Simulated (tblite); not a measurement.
Species: C₈H₁₀S.
Cartesian coordinates in Å at the GFN2-xTB level; atoms count from 1:
```
atom  x, y, z in Å
C1     3.3049   -0.1292    0.5888
C2     2.1069    0.2486    0.1869
C3     1.3279   -0.4519   -0.8903
C4     0.0921   -1.0538   -0.2833
S5    -0.0055   -2.6637    0.0160
C6    -0.9818   -0.1848    0.0608
C7    -1.2467    1.1316   -0.1003
C8    -2.5764    1.0573    0.5813
C9    -2.2895   -0.4540    0.7653
H10    3.8114   -0.9725    0.1493
H11    3.8319    0.3916    1.3697
H12    1.6054    1.0893    0.6475
H13    1.0387    0.2707   -1.6585
H14    1.9373   -1.2380   -1.3367
H15   -0.7291    1.9556   -0.5589
H16   -2.6514    1.6281    1.5061
H17   -3.4319    1.2949   -0.0500
H18   -2.1917   -0.7879    1.7954
H19   -2.9623   -1.1225    0.2340
```

All values are computed: GFN2-xTB (tblite) harmonic vibrations without scaling, gas phase. Against measured fundamentals such values can be off by several per cent, at times by over 20. One conformer, not necessarily the lowest.

Harmonic wavenumbers (cm⁻¹): 44.1, 51.6, 77.6, 123.8, 150.6, 216.5, 287.9, 353.7, 397.7, 455.0, 553.9, 563.0, 674.5, 716.7, 820.0, 868.7, 898.1, 913.8, 944.4, 989.7, 991.0, 992.9, 1018.9, 1040.2, 1049.1, 1115.2, 1123.5, 1149.4, 1173.1, 1202.4, 1209.0, 1244.8, 1263.6, 1290.6, 1340.8, 1407.8, 1436.4, 1446.8, 1453.2, 1598.6, 1711.5, 2948.9, 2981.0, 2999.5, 3006.3, 3019.0, 3027.4, 3061.7, 3103.6, 3110.4, 3130.3.

A = 1905, B = 1016, C = 728.5 MHz; mass 138.050 u (most abundant isotopes); point group C1, symmetry number 1.

Problem. What is the zero-point energy?

Solution. ½Σν̃ = 33374 cm⁻¹ = 399.24 kJ/mol.

Problem. Entropy at 298.15 K, 1 bar (ideal gas, RRHO, classical rotation)?

Solution. Translation 170.31, rotation 124.74, vibration 122.55: S = 417.6 J/(mol K).

Problem. And Cp and H(298.15 K) − H(0)?

Solution. Cp = 153.87 J/(mol K), of which vibrations give 120.62 (their classical limit is 51 R = 424.0); H(298.15 K) − H(0) = 28.24 kJ/mol without the zero-point energy, 18.32 from vibrations.

Problem. How do the functions run with temperature in this model?

Solution. 
```csv
T (K),S (J/(mol K)),Cp (J/(mol K)),H − H(0) (kJ/mol),G − H(0) (kJ/mol),ln q(vib)
150,335.4,94.9,10.03,-40.29,3.56
250,392.4,132.9,21.34,-76.76,6.15
400,469.1,198.0,46.19,-141.44,9.87
600,563.1,266.2,93.05,-244.83,14.79
900,684.2,329.6,183.27,-432.51,21.89
```

q(vib) and H(0) count from the zero-point level.

Problem. Which modes carry the vibrational entropy at 298.15 K?

Solution. 44.1 cm⁻¹: 21.20; 51.6 cm⁻¹: 19.90; 77.6 cm⁻¹: 16.53; 123.8 cm⁻¹: 12.72; 150.6 cm⁻¹: 11.15; 216.5 cm⁻¹: 8.32 J/(mol K); the other 45 give 32.74 together.

Problem. What must be added to the electronic energy to get the Gibbs energy at 298.15 K and 1 bar?

Solution. ZPE + [H(298.15 K) − H(0)] − T·S = 399.24 + 28.24 − 124.51 = 302.97 kJ/mol.

Hindered rotation and anharmonicity are outside this model. Other conformers, if any are populated, would add a mixing term that is left out. The structure is chiral; the term R ln 2 for an equal mix with its mirror image is left out.

On one thread, Arm Neoverse V2 (aarch64), shared host, this took 0.63 s of wall time. The figure is for the frequency step alone.
